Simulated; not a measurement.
A set of 12 reactions (ligand exchange), with CCSD(T)/CBS values in kJ/mol:

```csv
reaction,ΔE
`CN([SiH3])[SiH3]` + CH₃OH → `CO[SiH3]` + `CN[SiH3]`,-31.5
`[SiH3]CC[SiH2][SiH2][GaH2]` + PH₃ → `P[SiH2][GaH2]` + `[SiH3]CC[SiH3]`,10.5
`[SiH3][GeH2][SiH2][GeH2][SiH3]` + H–F → `[F][GeH2][SiH3]` + `[SiH3][GeH2][SiH3]`,-9.4
`[F][Al]([SH])[O][SiH3]` + `[OH][GeH]([F])[F]` → `[F][GeH]([F])[O][SiH3]` + `[OH][Al]([F])[SH]`,11.8
`C[SiH2]N` + `C[SiH2]O` → `C[SiH2]O[SiH2]N` + CH₄,-135.9
`[CH3][InH][Cl]` + CH₃OH → `C[O][InH][Cl]` + CH₄,-50.0
`C[Si](C)(F)BF` + HI → `C[Si](C)(F)I` + `BF`,-137.5
`BO[SiH](C)Br` + `N=C([SiH3])S` → `BSC(=N)[SiH3]` + `C[SiH](O)Br`,37.7
`C[N](C)[AlH][F]` + `O[SiH3]` → `[F][AlH][O][SiH3]` + `CNC`,-70.7
`C#CC[SiH2]C` + `N=CF` → `C[SiH2]/N=C/F` + `C#CC`,-55.0
`[NH2][Ga]([Cl])[Br]` + CH₃OH → `C[O][Ga]([NH2])[Cl]` + HBr,72.6
`N[SiH2][Si](N)(O)O` + H₂S → `N[SiH2]S` + `N[SiH](O)O`,-80.1
```

Isolated molecules relaxed with PBE0-D4/def2-TZVP; ΔE leaves out vibrations. CCSD(T)/CBS is the MP2 limit (def2-TZVPP, def2-QZVPP) plus CCSD(T) − MP2 in def2-TZVPP, frozen cores. This one scheme is used for every species. DFT in def2-TZVPP. B3LYP here is the variant with VWN-RPA as its local correlation; programs differ in this. Elements past krypton have def2 core potentials. For Br, Ga, Ge, I, In outer-core shells are correlated without core-valence functions, which leaves a few kJ/mol of doubt a bond. Scalar relativity is left out up to krypton. Each species was taken in one conformer, which may not be the lowest. Close contacts that the SMILES don't draw, and that count in the energies: H···Ga 2.03 Å in `[SiH3]CC[SiH2][SiH2][GaH2]`.

Q: Give the mean, mean absolute and largest difference (level minus CCSD(T)/CBS, kJ/mol) for: PBE-D4, PBE0-D4, B3LYP-D4, ωB97X-V, PBE, PBE0, B3LYP, MP2/def2-TZVPP, SCS-MP2/def2-TZVPP, HF/def2-QZVPP, MP2/def2-QZVPP, HF/CBS(def2), MP2/CBS(def2), CCSD/CBS(def2). (Best estimate.)

A: the program gave:
```csv
level,mean,mean absolute,largest
PBE-D4,5.1,6.4,13.8
PBE0-D4,4.4,5.3,8.0
B3LYP-D4,-0.5,4.1,-13.2
ωB97X-V,-0.7,3.8,-18.7
PBE,2.5,6.8,16.6
PBE0,1.9,5.7,10.4
B3LYP,-4.7,9.1,-34.7
MP2/def2-TZVPP,-1.6,2.6,-9.6
SCS-MP2/def2-TZVPP,-3.6,4.9,-16.3
HF/def2-QZVPP,-12.3,19.2,-57.3
MP2/def2-QZVPP,-2.3,3.0,-14.7
HF/CBS(def2),-12.5,19.3,-57.8
MP2/CBS(def2),-2.4,3.8,-18.0
CCSD/CBS(def2),-1.0,2.6,-6.1
```

The largest T1 diagnostic in the set is 0.016, for `C[O][InH][Cl]` (customary mark 0.02).

CCSD(T)/CBS is a level of theory with its own doubt, and the functionals carry their triple-zeta basis error, so these figures describe this set and don't rank the functionals.

Wall-clock times of runs on species here (2 to 19 atoms): PBE-D4/def2-TZVPP single point (45 runs), 0.2 to 4.8 s each on 2 to 4 threads, plus one NVIDIA H100 GPU for 4 of the runs; wB97X-V/def2-TZVPP single point (45 runs), 0.4 to 16 s each on 2 to 4 threads, plus one NVIDIA H100 GPU for 4 of the runs; MP2/def2-QZVPP single point (32 runs), 4.3 to 86 s each on 2 to 4 threads, plus one NVIDIA H100 GPU for 6 of the runs; PBE0-D4/def2-TZVP vibrational analysis (33 runs), 1.2 s to 2.8 min each on 2 to 4 threads. They ran on various AMD EPYC, Arm Neoverse and Intel Xeon processors (where recorded). Some hosts and some GPUs were shared with other jobs. The program was a development build.
